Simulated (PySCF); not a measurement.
# Relativistic terms along the 14-electron series

Hartree-Fock calculated with PySCF 2.14 for the closed shells 1s1/2, 2s1/2, 2p1/2, 2p3/2, 3s1/2, 3p1/2, each ion in its own even-tempered s, p basis with a Gaussian nucleus. DC is four-component Dirac-Coulomb; Gaunt and Breit enter at first order (for levels, after relaxing the spinors in their mean field); X2C-1e keeps the bare 1/r₁₂; QED is absent.

| ion | E(DC) (hartree) | X2C-1e − DC (hartree) | Gaunt (hartree) | Breit (hartree) |
| --- | --- | --- | --- | --- |
| Zr²⁶⁺ | -3133.401 | 0.5911 | 2.080 | 1.894 |
| Ag³³⁺ | -4454.642 | 0.9768 | 3.521 | 3.202 |
| Xe⁴⁰⁺ | -6030.152 | 1.509 | 5.536 | 5.032 |
| Pm⁴⁷⁺ | -7874.691 | 2.222 | 8.245 | 7.495 |
| Er⁵⁴⁺ | -10007.073 | 3.157 | 11.79 | 10.72 |
| Os⁶²⁺ | -12827.871 | 4.570 | 17.06 | 15.52 |
| At⁷¹⁺ | -16549.249 | 6.750 | 24.91 | 22.71 |
| Cm⁸²⁺ | -22025.108 | 10.67 | 38.10 | 34.82 |
| Lr⁸⁹⁺ | -26155.429 | 14.28 | 49.19 | 45.06 |

Question: With what power of Z does each term grow between Z = 47 and Z = 103?

Answer: X2C-1e − DC: 3.42; Gaunt: 3.36; Breit: 3.37. One-electron relativistic terms scale as Z⁴α² at low Z and faster as Zα grows; two-electron ones (picture change, Gaunt, Breit) as Z³α².

Cost: 9 timed runs behind this needed 61 s to 2.3 min of wall time each (median 1.9 min), on one thread of various AMD EPYC, Arm Neoverse and Intel Xeon processors. The hosts were shared with other jobs, which can slow a run.
